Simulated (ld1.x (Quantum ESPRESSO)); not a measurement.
# LDA (PZ) TM dataset for platinum, scalar-relativistic all-electron reference.

The input file (ld1.x (Quantum ESPRESSO) 7.5):

```
&input
   title='Pt', zed=78., rel=1, dft='PZ', iswitch=3,
   config='[Xe] 4f14 5d9 6s1 6p0',
   nld=3, rlderiv=3.80, eminld=-2.0, emaxld=5.0, deld=0.02
 /
 &inputp
   pseudotype=2, tm=.true., lloc=-1, rcloc=2.30,
   nlcc=.false.,
   file_pseudopw='Pt.UPF', file_wfcaegen='ae.wfc', file_wfcncgen='nc.wfc', file_beta='beta', file_chi='chi'
 /
3
6S  1  0   1.00   0.00  1.75  1.75  0.0
6P  2  1   0.00   0.00  3.50  3.50  0.0
5D  3  2   9.00   0.00  2.15  2.15  0.0
 &test
   configts(1)='5d9 6s1 6p0'
 /
```

Command:

```bash
ld1.x < Pt.in > Pt.out
```

The program printed (shortened: banner, matrices, multipoles, cross overlaps and the repeated all-electron block are left out):

```
Program LD1 v.7.5
     --------------------------- All-electron run ----------------------------

     Pt
     scalar relativistic calculation

     atomic number is 78.00
     dft =PZ   lsd =0 sic =0 latt =0  beta=0.20 tr2=1.0E-14
     Exchange-correlation= PZ
                           (   1   1   0   0   0   0   0)
     mesh =1277 r(mesh) =  98.81913 a.u. xmin = -7.00 dx = 0.01250
     1 Ry =  13.60569312 eV, c = 137.03599908

     n l     nl                  e(Ry)          e(Ha)          e(eV)
     1 0     1S 1( 2.00)     -5760.5051     -2880.2525    -78375.6646
     2 0     2S 1( 2.00)     -1012.0616      -506.0308    -13769.7999
     2 1     2P 1( 6.00)      -877.3582      -438.6791    -11937.0658
     3 0     3S 1( 2.00)      -237.7007      -118.8504     -3234.0832
     3 1     3P 1( 6.00)      -198.4834       -99.2417     -2700.5041
     4 0     4S 1( 2.00)       -51.0307       -25.5154      -694.3087
     4 1     4P 1( 6.00)       -38.1667       -19.0834      -519.2850
     3 2     3D 1(10.00)      -155.9073       -77.9536     -2121.2264
     5 0     5S 1( 2.00)        -7.5119        -3.7559      -102.2043
     5 1     5P 1( 6.00)        -4.1370        -2.0685       -56.2869
     4 2     4D 1(10.00)       -22.5487       -11.2743      -306.7904
     4 3     4F 1(14.00)        -5.1827        -2.5913       -70.5139
     5 2     5D 1( 9.00)        -0.4687        -0.2344        -6.3772
     6 0     6S 1( 1.00)        -0.4387        -0.2194        -5.9695
     6 1     6P 1( 0.00)        -0.0707        -0.0353        -0.9616

     final scf error:  4.1E-15 reached in  42 iterations

     Etot =  -36806.486437 Ry,  -18403.243218 Ha, -500777.759396 eV

     Ekin =   41049.553257 Ry,   20524.776628 Ha,  558507.624445 eV
     Encl =  -91491.701235 Ry,  -45745.850617 Ha,-1244808.010304 eV
     Eh   =   14323.522911 Ry,    7161.761455 Ha,  194881.457167 eV
     Exc  =    -687.861369 Ry,    -343.930685 Ha,   -9358.830704 eV

     normalization and overlap integrals

     s(1S/1S) =  1.000000  <r> =   0.0172  <r2> =    0.0004  r(max) =   0.0106
     s(2S/2S) =  1.000000  <r> =   0.0724  <r2> =    0.0062  r(max) =   0.0612
     s(2P/2P) =  1.000000  <r> =   0.0652  <r2> =    0.0052  r(max) =   0.0507
     s(3S/3S) =  1.000000  <r> =   0.1872  <r2> =    0.0401  r(max) =   0.1726
     s(3P/3P) =  1.000000  <r> =   0.1883  <r2> =    0.0411  r(max) =   0.1726
     s(4S/4S) =  1.000000  <r> =   0.4153  <r2> =    0.1947  r(max) =   0.3890
     s(4P/4P) =  1.000000  <r> =   0.4422  <r2> =    0.2223  r(max) =   0.4089
     s(3D/3D) =  1.000000  <r> =   0.1705  <r2> =    0.0340  r(max) =   0.1396
     s(5S/5S) =  1.000000  <r> =   0.9512  <r2> =    1.0161  r(max) =   0.8657
     s(5P/5P) =  1.000000  <r> =   1.1036  <r2> =    1.3802  r(max) =   0.9810
     s(4D/4D) =  1.000000  <r> =   0.4685  <r2> =    0.2538  r(max) =   0.4193
     s(4F/4F) =  1.000000  <r> =   0.5162  <r2> =    0.3247  r(max) =   0.3842
     s(5D/5D) =  1.000000  <r> =   1.7009  <r2> =    3.5241  r(max) =   1.2596
     s(6S/6S) =  1.000000  <r> =   2.9039  <r2> =    9.7028  r(max) =   2.3828
     s(6P/6P) =  1.000000  <r> =   4.7711  <r2> =   27.4188  r(max) =   3.5548

     ------------------------ End of All-electron run ------------------------

     --------------------- Generating NC pseudopotential ---------------------

      Generating local potential from pseudized AE potential:
      Matching radius rcloc =   2.3000

      Local pseudo, rcloc= 2.324 Estimated cut-off energy=     4.67 Ry

      Wfc   6S  rcut= 1.765  Using Troullier-Martins method

      Wfc   6P  rcut= 3.467  Using Troullier-Martins method

      Wfc   5D  rcut= 2.156  Using Troullier-Martins method

     ------------------- End of pseudopotential generation -------------------

     Computing logarithmic derivative in   3.80783
     Computing logarithmic derivative in   3.80783
     Computing the partial wave expansion
     R is outside the sphere for l=    0 j= 0.00
     R is outside the sphere for l=    1 j= 0.00
     R is outside the sphere for l=    2 j= 0.00

     ---------------------- Testing the pseudopotential ----------------------

     Pt
     scalar relativistic calculation

     atomic number is 78.00   valence charge is 10.00
     dft =PZ   lsd =0 sic =0 latt =0  beta=0.20 tr2=1.0E-14
     mesh =1277 r(mesh) =  98.81913 xmin = -7.00 dx = 0.01250

     n l     nl             e AE (Ry)        e PS (Ry)    De AE-PS (Ry)
     3 2     5D   1( 9.00)       -0.46871       -0.46872        0.00000
     1 0     6S   1( 1.00)       -0.43875       -0.43874       -0.00000
     2 1     6P   1( 0.00)       -0.07068       -0.07068        0.00000

     eps = 7.7E-16  iter =  6

     Etot =  -36806.486437 Ry,  -18403.243218 Ha, -500777.759396 eV
     Etotps =   -52.347048 Ry,     -26.173524 Ha,    -712.217870 eV

     Ekin =      40.412788 Ry,      20.206394 Ha,     549.843987 eV
     Encl =    -119.700747 Ry,     -59.850374 Ha,   -1628.611635 eV
     Ehrt =      50.323358 Ry,      25.161679 Ha,     684.684159 eV
     Ecxc =      -8.549555 Ry,      -4.274777 Ha,    -116.322618 eV
     Epseu=     -14.832891 Ry,      -7.416445 Ha,    -201.811762 eV

     ---------------------- End of pseudopotential test ----------------------
```

Generation and configuration tests took about 2.1 s on one core of a shared server CPU.
